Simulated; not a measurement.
Exchange energies: the exact (Fock) value of the Kohn-Sham orbitals and density-functional approximations, as 100 (|E| - |E exact|)/|E exact|, negative where the magnitude is too small. Species: Tl80+ 1s1; Ge3+ [Ar] 3d10 4s1; Tc2+ [Kr] 4d5; Fr+ [Rn]. Method: non-relativistic Kohn-Sham, PBE, spin-polarised, spherical densities, point nucleus; computed with a radial shooting solver on a logarithmic mesh with Libxc functionals. Every spin shell is full or empty, so the densities are truly spherical. Functionals are evaluated on that one density, not self-consistently.

| functional | Tl80+ | Ge3+ | Tc2+ | Fr+ |
|---|---|---|---|---|
| exact (hartree) | -25.3062 | -76.6094 | -124.048 | -394.255 |
| LDA | -14.23 | -5.71 | -5.20 | -3.71 |
| B88 | -0.87 | +0.21 | +0.01 | +0.02 |
| PBEsol | -6.33 | -2.50 | -2.41 | -1.78 |
| PW91 | -1.80 | +0.15 | -0.03 | 0.00 |
| SOGGA | -6.56 | -2.53 | -2.43 | -1.79 |
| B86b | -1.15 | +0.21 | -0.01 | -0.05 |
| EV93 | +3.69 | +0.29 | -0.20 | -0.59 |
| TPSS | 0.00 | +0.09 | -0.23 | -0.49 |
| revTPSS | 0.00 | -0.64 | -0.90 | -0.94 |
| r2SCAN | 0.00 | +0.08 | -0.08 | -0.23 |
| Tao-Mo | 0.00 | -0.50 | -0.77 | -0.87 |
| TASK | 0.00 | -2.43 | -2.32 | -1.79 |
| MVS | 0.00 | +0.11 | +0.05 | +0.03 |

Run times: 4 timed runs behind this took 0.09 to 0.45 s of wall time each, on one thread (processor not recorded).
